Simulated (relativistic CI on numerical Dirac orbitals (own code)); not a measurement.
One change at a time: Og CXI

Base calculation: Dirac-Coulomb-Breit CI, separate exchange-only KLI orbitals for each configuration, model QED (radiative potential, 1s self-energy scaled to tabulated hydrogen-like ionisation energies up to Z = 110 and extrapolated), unscaled Slater integrals.

Configurations in the expansion (outside the closed core 1s2): 2s2 2p4, 2s 2p5, 2p6, 2s2 2p3 3s, 2s2 2p3 3p, 2s2 2p3 3d, 2p5 3s, 2s 2p4 3s, 2s2 2p3 4s, 2p5 3p, 2s2 2p2 3s2, 2s2 2p3 4p, 2p5 3d, 2s2 2p3 4d, 2s 2p4 3p, 2s2 2p3 4f. Levels of other configurations are missing.

Variants: (1) configuration mixing switched off; (2) Breit term removed. Shifts of the energy above 2s2 2p4 3P_2, in eV, for the lowest level and the first level of each name with at least 55 % of one term (blank where a level changes its place among those of its configuration and J or its character, or is not in the variant):

```tsv
Level	Base	Δ(1)	Δ(2)
2s2 2p4 3P_2	0.0	0.0	0.0
2s2 2p4 1S_0	130.1	+1.9	-39.3
2s2 2p4 3P_1	15115.8	-4.7	+151.6
2s2 2p4 1D_2	15121.1	-4.8	+185.3
2s 2p5 3P°_2	15774.6	-2.1	+53.7
2s 2p5 1P°_1	15957.3	-1.4	+30.8
2s2 2p3 3p 3P_0	24911.4	-5.9	+30.7
2s2 2p3 3d 3P°_0	25044.4	-5.5	+28.1
2s2 2p4 3P_0	30432.3	+5.8	+282.2
2s 2p5 3P°_0	30980.9	-4.4	+181.6
2s 2p5 3P°_1	31015.6	-4.2	+222.3
2p6 1S_0	31837.3	-17.3	+69.3
2s2 2p3 4p 3P_0	33700.2	-6.7	+54.2
2s2 2p3 4d 3P°_0	33753.2	-6.6	+54.6
2s2 2p3 4f 3D_1	34119.2	-6.4	+66.6
2s2 2p3 3s 3D°_3	35334.5	-5.4	+259.4
2s2 2p3 3s 3S°_1	35352.9	-5.3	+214.9
2s2 2p3 3s 1D°_2	35359.3	-4.6	+251.5
2s2 2p3 3s 3P°_1	35473.6	-4.2	+201.4
2s2 2p3 3s 3P°_0	35474.3	-2.5	+190.2
2s2 2p3 3p 3D_1	35645.0	-4.7	+177.1
```

At this charge energies of transitions that change n are usually good to better than 1 %, and those within a shell (Δn = 0) to a few per cent.

Ionisation energy from the two ground configurations alone: base 44845.6 eV; Breit term removed 44921.3 eV.

LS names give the leading component of a level, which can be under half, so a name can repeat, a term be missing and a line seem to break the LS rules.

Run times: 3 timed runs behind this took 0.37 to 1.2 s of wall time each, on one thread (processor not recorded).
